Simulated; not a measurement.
Reactions of `CC(O)(F)[SiH2]F`.

Calculated with an electronic-structure code (gas phase, PBE0-D4/def2-TZVP geometries, no zero-point term in ΔE). CCSD(T)/CBS is the MP2 limit (def2-TZVPP, def2-QZVPP) plus CCSD(T) − MP2 in def2-TZVPP, frozen cores. This one scheme is used for every species. Functionals use def2-TZVPP. One conformer a species, not always the lowest.

```tsv
reaction	r2SCAN-D4 (kJ/mol)	B2PLYP (kJ/mol)	HF/CBS(def2) (kJ/mol)	CCSD(T)/CBS(def2) (kJ/mol)
`CC(O)(F)[SiH2]F` + `O=CO` → `O=CO[SiH2]F` + `CC(O)F`	-119	-126	-150	-124
`CC(O)(F)[SiH2]F` + `BN` → `BN[SiH2]F` + `CC(O)F`	-83	-89	-110	-89
`CC(O)(F)[SiH2]F` + `N[SiH3]` → `F[SiH2]N[SiH3]` + `CC(O)F`	-108	-113	-129	-112
`CC(O)(F)[SiH2]F` + `O=CC=O` → `O=C[SiH2]F` + `CC(O)(F)C=O`	-10	-8	-8	-8
`CC(O)(F)[SiH2]F` + `FC[SiH2]CF` → `FC[SiH2][SiH2]F` + `CC(O)(F)CF`	-30	-24	-31	-27
`CC(O)(F)[SiH2]F` + `NC[SiH3]` → `F[SiH2]NC[SiH3]` + `CC(O)F`	-96	-99	-109	-99
`CC(O)(F)[SiH2]F` + CH₃OH → `COC(C)(O)F` + `F[SiH3]`	-15	-13	-30	-11
`CC(O)(F)[SiH2]F` + `O[SiH2]OCF` → `O[SiH2]O[SiH2]F` + `CC(O)(F)CF`	-192	-196	-216	-200
`CC(O)(F)[SiH2]F` + `C#CO` → `C#CO[SiH2]F` + `CC(O)F`	-132	-140	-163	-136
```

Largest T1 diagnostic: 0.016, for `O=CO`.

Wall times of runs on species here: CCSD(T)/def2-TZVPP single point (23 runs), 1.4 s to 6.9 min each. They ran on 2 to 4 threads of various AMD EPYC, Arm Neoverse and Intel Xeon processors (where recorded), plus one NVIDIA H100 GPU for 2 of the runs. Some shared hosts and GPUs; development build.
